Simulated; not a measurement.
[Al(CN)4]- (AlC4N4⁻), 9 atoms. Hardware: 4 threads of Arm Neoverse N1 on a shared host.

Correlated methods freeze 13 core orbitals.

Task: How many basis functions does each of these runs have, and roughly what does it cost? PBE-D4/def2-SVPD, charge -1 singlet, energy, from earlier orbitals; CAM-B3LYP-D4/def2-TZVPD, charge -1 singlet, energy, from earlier orbitals; PBE0-D4/def2-TZVPD, charge -1 triplet at the geometry of the charge -1 singlet, energy; RPA@PBE/def2-TZVPD, charge -1 singlet, energy, from earlier orbitals; PBE-D4/def2-TZVPD, charge -1 singlet, energy and forces, from earlier orbitals; MP2/def2-TZVPD, charge -1 singlet, energy, from earlier orbitals; PBE-D4/def2-TZVPD, charge -1 triplet at the geometry of the charge -1 singlet, energy, from earlier orbitals; B3LYP-D4/6-31G, charge -1 singlet, energy; PBE0-D4/def2-TZVPD, charge -1 singlet, energy, from earlier orbitals; r2SCAN-D4/def2-TZVPD, charge -1 singlet, energy, from earlier orbitals; B2PLYP/def2-TZVPD, charge -1 singlet, energy, from earlier orbitals; HF/6-31G, charge -1 singlet, energy.

Result: Other jobs shared the machine, so times can vary by a factor of up to 3. A dash marks memory too small to be measured apart from the calling script's.

| run | functions | fitting or Cholesky vectors | wall time | peak host memory (GiB) |
| --- | --- | --- | --- | --- |
| HF/6-31G, charge -1 singlet, energy | 85 | 1174 | 0.75 s | – |
| PBE-D4/def2-SVPD, charge -1 singlet, energy, from earlier orbitals | 184 | 1605 | 3.3 s | – |
| B3LYP-D4/6-31G, charge -1 singlet, energy | 85 | 1246 | 3.6 s | – |
| PBE-D4/def2-TZVPD, charge -1 singlet, energy and forces, from earlier orbitals | 339 | 1676 | 8 s | 0.56 |
| PBE0-D4/def2-TZVPD, charge -1 singlet, energy, from earlier orbitals | 339 | 1706 | 11 s | 1.1 |
| r2SCAN-D4/def2-TZVPD, charge -1 singlet, energy, from earlier orbitals | 339 | 1676 | 13 s | 0.6 |
| CAM-B3LYP-D4/def2-TZVPD, charge -1 singlet, energy, from earlier orbitals | 339 | 1685 | 13 s | 1.3 |
| MP2/def2-TZVPD, charge -1 singlet, energy, from earlier orbitals | 339 | 2132 | 15 s | 1.3 |
| RPA@PBE/def2-TZVPD, charge -1 singlet, energy, from earlier orbitals | 339 | 2132 | 21 s | 1.2 |
| B2PLYP/def2-TZVPD, charge -1 singlet, energy, from earlier orbitals | 339 | 2132 | 22 s | 1.3 |
| PBE-D4/def2-TZVPD, charge -1 triplet at the geometry of the charge -1 singlet, energy, from earlier orbitals | 339 | 1676 | 47 s | 1.4 |
| PBE0-D4/def2-TZVPD, charge -1 triplet at the geometry of the charge -1 singlet, energy | 339 | 1706 | 2 min | 2.1 |
